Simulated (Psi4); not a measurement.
Here is a job for Psi4.
```
memory 2 GB

molecule {
0 1
C     1.52061639    0.69110205   -0.00537013
C     0.01160357    0.83116525    0.00317706
S    -0.76180616   -0.83788851    0.00077464
H    -2.02039087   -0.40414507    0.00913826
H    -0.33041049    1.34965505    0.89884698
H    -0.33986788    1.35660473   -0.88474809
H     1.98452811    1.67524859   -0.00399531
H     1.85553895    0.14418625    0.87317856
H     1.84618103    0.15106283   -0.89165625
}

set {
  basis sto-3g
  freeze_core true
  mp2_type conv
  scf_type pk
  puream true
  d_convergence 1e-8
}

energy('ccsd(t)')
print_variables()
```

**Question.** What is the computed MP2 correlation energy (CCSD(T)/STO-3G (Psi4 1.11))?

**Answer.** -0.1301 Eh

**Question.** Estimate the coupled-cluster correlation energy (without the perturbative part) that CCSD(T)/STO-3G returns for this input.

**Answer.** -0.1755 Eh

**Question.** Predict the number of basis functions from CCSD(T)/STO-3G.

**Answer.** 25
